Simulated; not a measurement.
All-electron atom: Am3+ in [Rn] 5f6 (the NIST ground configuration). All-electron calculation, Dirac Kohn-Sham, BLYP, spin-unpolarised, spherical densities, point nucleus; open shells are shared between the two j in proportion to 2j + 1. Program: a radial shooting solver on a logarithmic mesh with Libxc functionals.

X-ray form factor f0, the Fourier transform of the density (f0(0) = 92):

| sin(theta)/lambda (1/angstrom) | f0 (electrons) |
|---|---|
| 0.05 | 91.076 |
| 0.1 | 88.484 |
| 0.15 | 84.686 |
| 0.2 | 80.243 |
| 0.25 | 75.648 |
| 0.3 | 71.233 |
| 0.4 | 63.481 |
| 0.5 | 57.159 |
| 0.6 | 51.883 |
| 0.8 | 43.414 |
| 1 | 36.945 |
| 1.25 | 30.705 |
| 1.5 | 25.725 |
| 2 | 18.665 |

The calculation behind this needed 0.19 s of wall time on one thread (processor not recorded).
